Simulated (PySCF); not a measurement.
Ga(H)2(OH)(PH3) (GaH6OP), SMILES P.[GaH2][OH] (of its parts, which are bonded in the computed structure), neutral, multiplicity 1. Atoms are numbered in the order given.

```xyz
9

Ga    -0.6074    -0.0551     0.6442
H     -0.0500    -0.9616     1.8163
H     -2.0003    -0.1854    -0.0792
O      0.1245     1.6238     0.4466
H      0.8453     1.7665     1.0864
P      0.9790    -0.6712    -1.3755
H      2.3351    -0.3082    -1.1013
H      0.7528     0.2778    -2.4192
H      1.2669    -1.8031    -2.2147
```

Geometry optimised at PBE-D3(BJ)/def2-SVP. The structure was generated by enumeration; whether it is a known compound was not checked.

All values below come from PBE-D3(BJ)/def2-SVP (PySCF).

Frequencies are harmonic and unscaled.

| mode | ν (cm⁻¹) | IR (km/mol) | moving atoms (share of kinetic energy) |
|---|---|---|---|
| 1 | 72 | 10.4 | O 59 %, H 20 %, P 14 % |
| 2 | 133 | 0.6 | H 90 % |
| 3 | 153 | 10.9 | P 54 %, Ga 31 %, H 14 % |
| 4 | 229 | 9.0 | H 96 % |
| 5 | 327 | 35.3 | H 81 %, O 10 % |
| 6 | 348 | 26.4 | H 88 %, P 10 % |
| 7 | 449 | 28.9 | H 89 % |
| 8 | 480 | 32.5 | H 96 % |
| 9 | 609 | 184.5 | H 60 %, O 28 %, Ga 11 % |
| 10 | 631 | 102.3 | O 49 %, H 39 %, Ga 11 % |
| 11 | 704 | 79.7 | H 96 % |
| 12 | 811 | 81.5 | H 90 %, O 8 % |
| 13 | 960 | 65.8 | H 92 % |
| 14 | 1068 | 12.3 | H 98 % |
| 15 | 1073 | 6.4 | H 98 % |
| 16 | 1887 | 158.0 | H 99 % |
| 17 | 1925 | 151.8 | H 99 % |
| 18 | 2333 | 93.5 | H 97 % |
| 19 | 2393 | 18.7 | H 97 % |
| 20 | 2412 | 14.2 | H 97 % |
| 21 | 3735 | 33.7 | H 94 % |
